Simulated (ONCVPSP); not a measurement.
**gadolinium: ONCV pseudisation with PBEsol, fully relativistic reference atom.**

Gd (Z = 64), optimised norm-conserving Vanderbilt (ONCV), made with ONCVPSP 4.0.1 (PBEsol, fully relativistic). Core [Kr], reference 4d10 4f6 5s2 5p6 5d2 6s2. Waves: 5s+6s: rc 1.75 bohr, ncon 4, nbas 7, qcut 9.1 1/bohr, 2 projectors; 5p: rc 2.30 bohr, ncon 4, nbas 7, qcut 6.9 1/bohr, 2 projectors, debl 0.4 Ha; 4d+5d: rc 0.90 bohr, ncon 3, nbas 8, qcut 16.3 1/bohr, 2 projectors; 4f: rc 0.90 bohr, ncon 4, nbas 9, qcut 17.7 1/bohr, 2 projectors, debl 3.4 Ha. Local part: polynomial inside 0.60 bohr (lpopt 3, dvloc0 1 Ha). Core correction: Teter function, fcfact 2, rcfact 1.4.

Open shells are filled in proportion to 2j + 1.

All-electron outer shells of the reference configuration (PBEsol, scalar-relativistic, ld1.x):

```csv
shell,level (eV),outermost node (bohr),outermost maximum (bohr)
4p,-284.12,0.29,0.54
4d,-155.29,0.27,0.56
5s,-53.34,0.65,1.18
5p,-30.06,0.70,1.34
4f,-15.29,–,0.56
6s,-4.44,1.57,3.25
5d,-3.60,0.78,1.85
```

Task: Does the generator finish with these settings?

Result: No. ONCVPSP 4.0.1 stopped with "ERROR pspot: first pseudo wave function has node, program will stop": the optimised pseudo-wave of the first projector has a node, so the radial equation cannot be inverted for a potential. It happened in the s channel.

Timing: the ONCVPSP run behind this lasted 0.21 s of wall time on one thread (processor not recorded).
